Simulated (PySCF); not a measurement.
Job file and geometry (Å, from GFN2-xTB) of an NMR shielding run on SMILES C=C[SiH2][C@](C)(Cl)CCl, C5H10Cl2Si, GIAO PBE0/pcSseg-1 NMR shielding, non-relativistic, gas phase (PySCF 2.14.0, density-fitted response routines); density fitting, a coarse starting grid and PySCF grid level 2 are the driver's defaults:

```
$ OMP_NUM_THREADS=1 python probes_run.py task.json out

{"job": {"kind": "nmr", "xc": "PBE0", "basis": "pcSseg-1"}, "charge": 0, "multiplicity": 1}
C      2.553658     0.270143    -1.514775
C      2.103512     0.041203    -0.290516
Si     0.657229     0.941399     0.502053
C     -0.803852    -0.320202     0.568214
C     -2.114276     0.306658     0.997688
Cl    -0.338195    -1.548885     1.809399
C     -0.957430    -1.099427    -0.720922
Cl    -1.139227     0.034452    -2.074355
H      2.110947     1.020300    -2.149438
H      3.379309    -0.279422    -1.941868
H      2.588105    -0.726108     0.302526
H      0.945616     1.286420     1.895269
H      0.234890     2.112020    -0.265145
H     -1.994245     0.828379     1.943524
H     -2.893507    -0.446762     1.112607
H     -2.431213     1.023881     0.243389
H     -1.841026    -1.741460    -0.712624
H     -0.069054    -1.696271    -0.930013
```

Question: Write the output of this run.

Answer: 
```
coarse grid: 16504 points
cycle   1  E = -1405.5943534645  dE =  7.020e-01  |g| = 4.060e-01  |ddm| = 3.815e+00
cycle   2  E = -1405.5887762137  dE =  5.577e-03  |g| = 4.458e-01  |ddm| = 8.071e-01
cycle   3  E = -1405.6375074213  dE = -4.873e-02  |g| = 6.916e-02  |ddm| = 4.602e-01
cycle   4  E = -1405.6384493900  dE = -9.420e-04  |g| = 3.407e-02  |ddm| = 9.709e-02
cycle   5  E = -1405.6387362803  dE = -2.869e-04  |g| = 6.120e-03  |ddm| = 3.905e-02
cycle   6  E = -1405.6387450242  dE = -8.744e-06  |g| = 1.991e-03  |ddm| = 8.699e-03
final grid: 145184 points
cycle   7  E = -1405.6845011784  dE = -4.289e-05  |g| = 8.956e-03  |ddm| = 2.953e-02
cycle   8  E = -1405.6844857635  dE =  1.541e-05  |g| = 1.160e-02  |ddm| = 1.813e-02
cycle   9  E = -1405.6845198395  dE = -3.408e-05  |g| = 2.014e-03  |ddm| = 1.192e-02
cycle  10  E = -1405.6845207516  dE = -9.121e-07  |g| = 4.258e-04  |ddm| = 2.151e-03
cycle  11  E = -1405.6845207960  dE = -4.438e-08  |g| = 9.525e-05  |ddm| = 4.140e-04
cycle  12  E = -1405.6845207978  dE = -1.854e-09  |g| = 4.406e-05  |ddm| = 1.327e-04
cycle  13  E = -1405.6845207983  dE = -4.866e-10  |g| = 6.928e-06  |ddm| = 3.980e-05
converged SCF energy = -1405.6845207983

GIAO shielding tensors (ppm)
atom      isotropic    diamagn.    paramagn.     s11        s22        s33       span
  0 C       38.296     252.378    -214.082    -90.990     41.493    164.386    255.376
  1 C       50.397     261.482    -211.085    -68.725     37.582    182.335    251.059
  2 Si     379.201     880.549    -501.348    357.255    368.530    411.818     54.563
  3 C      127.019     249.984    -122.966    100.743    109.211    171.102     70.359
  4 C      159.404     246.441     -87.036    141.545    151.717    184.950     43.405
  5 Cl     733.580    1148.746    -415.166    533.887    637.628   1029.227    495.339
  6 C      128.977     248.162    -119.185    102.086    128.137    156.706     54.620
  7 Cl     844.805    1148.629    -303.824    676.759    818.627   1039.030    362.271
  8 H       25.140      30.998      -5.858     20.332     24.907     30.182      9.850
  9 H       24.974      27.926      -2.952     21.346     24.622     28.953      7.607
 10 H       25.079      31.145      -6.066     22.043     24.439     28.757      6.714
 11 H       27.369      29.764      -2.395     24.106     25.858     32.143      8.036
 12 H       26.980      30.254      -3.275     23.813     25.675     31.452      7.639
 13 H       30.073      29.706       0.367     25.801     27.992     36.425     10.625
 14 H       30.357      29.981       0.376     26.688     27.502     36.880     10.192
 15 H       29.619      29.831      -0.211     24.239     29.089     35.530     11.290
 16 H       28.215      31.024      -2.809     22.435     28.815     33.396     10.961
 17 H       27.912      31.249      -3.337     23.865     28.355     31.517      7.652
```

Question: Turn these shieldings into chemical shifts. Referencing at the same level of theory: $^{13}$C (σ = 186.93 ppm), $^{29}$Si (σ = 349.16 ppm), $^{1}$H (σ = 31.72 ppm) against TMS; $^{35}$Cl (σ = 949.78 ppm) against HCl.

Answer: Averaging equivalent atoms: C 0: 148.6; C 1: 136.5; C 3: 59.9; C 6: 57.9; C 4: 27.5; Si 2: -30.0; Cl 5: 216; Cl 7: 105; H 9: 6.74; H 10: 6.64; H 8: 6.58; H 12: 4.74; H 11: 4.35; H 17: 3.80; H 16: 3.50; H 13/14/15: 1.70 ppm. 

Size and cost of the density-fitted run: 207 basis functions, 36 s wall time on 1 thread of an Arm Neoverse V1, shared host; peak memory 0.86 GiB.
